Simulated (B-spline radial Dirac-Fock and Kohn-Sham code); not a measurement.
**Dipole and non-dipole photoemission parameters of Cn 4f7/2**

System: the Cn atom, configuration [Rn] 5f14 6d10 7s2 (predicted ground configuration); threshold 1000.4 eV (orbital energy of the model). Model: Dirac-Hartree-Slater photoionisation with a Latter tail; cross sections with all multipoles, angular parameters from the dipole term and its interference with E2. Program: an atomic code on a B-spline grid.

Input of the calculation (task.json; shells as n, l, electrons):

```json
{"items": [{
  "Z": 112,
  "q": 0,
  "cfg": [[1, 0, 2], [2, 0, 2], [2, 1, 6], [3, 0, 2], [3, 1, 6], [3, 2, 10], [4, 0, 2], [4, 1, 6], [4, 2, 10], [4, 3, 14], [5, 0, 2], [5, 1, 6], [5, 2, 10], [5, 3, 14], [6, 0, 2], [6, 1, 6], [6, 2, 10], [7, 0, 2]],
  "A": 285,
  "rrms": 6.0716,
  "do": "xps",
  "hv": [77.9, 127.0, 139.0, 141.0, 150, 164.0, 195.0, 216.0, 590.0, 740.0, 800, 918.0, 1000, 1360.0, 1486.9, 1490.0, 1650.0, 1700.0, 2380.0, 3210.0, 3270.0, 4000, 5414.7, 5650.0, 6530.0, 8960.0, 12000, 13400.0, 15000]
}]}
```

Command: `python xray2_run.py task.json out`

For linearly polarised light dσ/dΩ = σ/(4π) [1 + β P₂(cos θ) + (δ + γ cos²θ) sin θ cos φ], with θ from the polarisation vector and φ the angle between the beam and the projection of the electron momentum on the plane normal to the polarisation.

```tsv
hν (eV)	σ (kb)	β	γ	δ
1360	1240	0.402	-0.064	-0.015
1486.9	1010	0.481	-0.092	-0.014
1490	1010	0.483	-0.092	-0.014
1650	790	0.592	-0.115	-0.006
1700	735	0.624	-0.119	-0.003
2380	304	0.901	-0.062	0.043
3210	126	1.028	0.128	0.083
3270	119	1.032	0.143	0.086
4000	?	?	?	?
5414.7	23.2	1.067	0.667	0.162
5650	20.1	1.063	0.719	0.170
6530	12.1	1.044	0.901	0.197
8960	3.84	0.976	1.308	0.272
12000	1.27	0.895	1.689	0.361
13400	0.824	0.861	1.829	0.401
15000	0.527	0.826	1.968	0.446
```

**Question.** Give the values at 4000 eV.

**Answer.** σ = 63.2 kb, β = 1.066, γ = 0.330, δ = 0.114.
